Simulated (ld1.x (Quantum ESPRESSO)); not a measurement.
Transferability test, TM potential for polonium

```json
{
 "Element": "polonium (Po)",
 "Generator": "ld1.x (Quantum ESPRESSO) 7.5",
 "Type": "norm-conserving Troullier–Martins (Kleinman–Bylander form)",
 "Functional": "PBE",
 "Relativity": "scalar-relativistic",
 "Frozen core": "[Xe] 4f14 5d10",
 "Valence charge": "6",
 "Reference configuration": "6s2 6p3 (charge +1)",
 "Partial waves": "6p (bound): rc 2.10 bohr; 6d channel at 0.05 Ry: rc 2.25 bohr; 6s (bound): rc 1.75 bohr",
 "Local potential": "the s channel",
 "Core correction": "a·sin(br)/r model core inside 1.50 bohr"
}
```

Energies are relative to the spin-unpolarised reference configuration 6s2 6p3; without spin polarisation the order of configurations can differ from experiment.

```csv
valence configuration,charge,ΔE all-electron (eV),error AE − PS (meV)
6s2 6p4,0,-9.209,-0.1
6s2 6p2,+2,16.995,-23
6s2 6p1,+3,42.503,-113
6s1 6p5,0,2.247,-18
6s2 6p4.3,-0.3,-10.594,-1.0
6s0 6p6,0,14.022,-94
6s1 6p4,+1,12.155,-31
```

Levels in the configuration 6s2 6p4.3:

| level | all-electron (eV) | pseudo (eV) |
| --- | --- | --- |
| 6s | -14.731 | -14.713 |
| 6p | -3.633 | -3.629 |

Note: ghost state, extra bound levels that the all-electron valence spectrum of the same l lacks: d at -537.0 eV. A true bound ghost makes a file unfit for plane-wave use.

Time and hardware: the calculation behind this took 1.7 s of wall time on one thread (processor not recorded).
